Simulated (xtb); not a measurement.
propan-2-ylcyclopropane (C6H12), SMILES CC(C1CC1)C. All values are semi-empirical tight-binding results from xtb (GFN2-xTB unless named), good for trends rather than for accurate numbers. Coordinates come from a GFN2-xTB optimisation. One conformer was computed; it need not be the lowest.

Optimised geometry:

```xyz
18

C     -1.6398    -1.1369     0.1908
C     -0.9232     0.1757    -0.1349
C     -0.8230     1.0425     1.1174
C      0.4140    -0.1426    -0.7842
C      1.6345     0.7170    -0.6569
C      1.5947    -0.6290     0.0011
H     -1.7492    -1.7459    -0.7037
H     -1.0686    -1.7038     0.9226
H     -2.6294    -0.9436     0.5983
H     -1.5248     0.7214    -0.8733
H     -0.2098     0.5647     1.8771
H     -0.4004     2.0171     0.8869
H     -1.8157     1.1979     1.5342
H      0.2795    -0.6139    -1.7528
H      1.5980     1.5894    -0.0249
H      2.2592     0.8459    -1.5284
H      1.5231    -0.6632     1.0769
H      2.1946    -1.4258    -0.4126
```

```
Item                                              Result
----------------------------------------  --------------
orbital gap                                      9.65 eV
dipole moment                                     0.19 D
zero-point energy                         103.3 kcal/mol
G − E(el) at 298.15 K (modified RRHO)      84.1 kcal/mol
static polarisability (D4 model)              69.9 bohr³
solvation energy, GFN2-xTB/ALPB(water)     -0.2 kcal/mol
solvation energy, GFN2-xTB/ALPB(benzene)   -4.6 kcal/mol
```

Problem. Give the IR lines (harmonic; lines under 4 % of the strongest left out, lines within 3 cm⁻¹ merged). (An estimate is asked for; the answer gives what the named calculation found.)

Solution. ν (cm⁻¹): 973 (w), 1129 (w), 1314 (w), 1343 (w), 2906 (s), 3019 (m), 3028 (w), 3032 (vs), 3038 (s), 3045 (m), 3082 (m), 3089 (m), 3100 (m), 3116 (s) (against the strongest line: vs over 80 %, s over 45 %, m over 15 %, w over 4 %, vw less)

Computed atomic charges and the Wiberg bond orders between heavy atoms:
charges (e) C1 -0.11, C2 -0.01, C3 -0.10, C4 -0.02, C5 -0.07, C6 -0.07, H7 0.03, H8 0.04, H9 0.03, H10 0.03, H11 0.04, H12 0.03, H13 0.03, H14 0.02, H15 0.03, H16 0.03, H17 0.03, H18 0.03. Bond orders C1–C2 1.00, C2–C3 1.01, C2–C4 0.99, C4–C5 0.98, C4–C6 0.98, C5–C6 0.98.
